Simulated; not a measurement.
Saddle point of C₂H₉ClSi, singlet (C₂H₈Si (C[SiH2]C) + HCl → CH₅ClSi ([CH3][SiH2][Cl]) + CH₄; bonds formed: Si1–Cl7, C2–H6; bonds broken: Si1–C2, H6–Cl7), PBE0-D4/def2-TZVP structure:

```xyz
13
angstrom
Si -0.0342 -0.7797 0.0500
C 0.4158 0.8420 1.3868
H -0.9521 -1.7580 0.6568
H 1.3349 -1.2615 0.4263
C 0.0512 -0.4364 -1.7694
H -0.6777 0.7381 0.8021
Cl -2.2513 0.6396 -0.0030
H 0.6432 0.1866 2.2251
H 1.3086 1.1386 0.8397
H -0.0499 1.7514 1.7862
H 0.2764 0.6194 -1.9385
H -0.9087 -0.6414 -2.2412
H 0.8440 -1.0387 -2.2209
```

Energies are electronic, without zero-point energy. Barriers and step energies count from the start structure reached by relaxing down the imaginary mode; all methods use the PBE0-D4 structures, on which another method's saddle can fall below an end. Computed with an electronic-structure code (basis: def2-TZVPP, with def2-QZVPP for the basis limit); correlated methods freeze the cores. B3LYP uses VWN-RPA correlation. Extrapolation: Hartree–Fock as exp(−7.88 √X), correlation as X^−2.97.

```json
{"method": "SPW92", "barrier (kJ/mol)": "118.4", "step energy (kJ/mol)": "-85.4"}
{"method": "PBE-D4", "barrier (kJ/mol)": "?", "step energy (kJ/mol)": "-96.2"}
{"method": "BLYP-D4", "barrier (kJ/mol)": "158.4", "step energy (kJ/mol)": "-100.3"}
{"method": "r2SCAN-D4", "barrier (kJ/mol)": "150.0", "step energy (kJ/mol)": "-103.6"}
{"method": "B97M-V", "barrier (kJ/mol)": "168.5", "step energy (kJ/mol)": "-104.6"}
{"method": "PBE0-D4", "barrier (kJ/mol)": "154.6", "step energy (kJ/mol)": "-100.0"}
{"method": "B3LYP-D4", "barrier (kJ/mol)": "167.5", "step energy (kJ/mol)": "-103.3"}
{"method": "r2SCAN0-D4", "barrier (kJ/mol)": "?", "step energy (kJ/mol)": "-105.0"}
{"method": "BHLYP-D4", "barrier (kJ/mol)": "181.5", "step energy (kJ/mol)": "-108.7"}
{"method": "CAM-B3LYP-D4", "barrier (kJ/mol)": "174.6", "step energy (kJ/mol)": "-102.9"}
{"method": "wB97X-V", "barrier (kJ/mol)": "?", "step energy (kJ/mol)": "-103.8"}
{"method": "wB97M-V", "barrier (kJ/mol)": "165.2", "step energy (kJ/mol)": "-103.2"}
{"method": "B2PLYP", "barrier (kJ/mol)": "174.4", "step energy (kJ/mol)": "-105.9"}
{"method": "PBE-QIDH", "barrier (kJ/mol)": "165.2", "step energy (kJ/mol)": "-103.9"}
{"method": "RPA on PBE", "barrier (kJ/mol)": "183.1", "step energy (kJ/mol)": "-99.6"}
{"method": "HF", "barrier (kJ/mol)": "223.2", "step energy (kJ/mol)": "-120.8"}
{"method": "MP2", "barrier (kJ/mol)": "169.4", "step energy (kJ/mol)": "-104.4"}
{"method": "CCSD", "barrier (kJ/mol)": "188.7", "step energy (kJ/mol)": "-102.3"}
{"method": "CCSD(T)", "barrier (kJ/mol)": "179.6", "step energy (kJ/mol)": "-100.5"}
```

(1) Fill in the withheld barriers. (To be estimated.)

T1 diagnostic: at most 0.011.

## Answers

(1) By the calculation: PBE-D4 142.2; wB97X-V 171.8; r2SCAN0-D4 158.6 kJ/mol. Each is the energy of the saddle less that of the start structure, by the same method.

For comparison, the barrier by CCSD(T) at an estimated basis limit (MP2 extrapolated from triple and quadruple zeta, plus CCSD(T) − MP2 in triple zeta) is 169.6 kJ/mol.

Labels in which every atom is bracketed show which atoms are joined, not bond orders.

For scale, one of the runs: CCSD(T)/def2-TZVPP, 272 basis functions, launched by `dft run in.yaml --threads 8 --pin off --events-out ev --progress --plain --max-ram 19148MiB`. Time: 86 s of wall clock on 8 CPU threads of an Arm Neoverse V2; the host was shared. Peak host memory: 6.9 GiB.
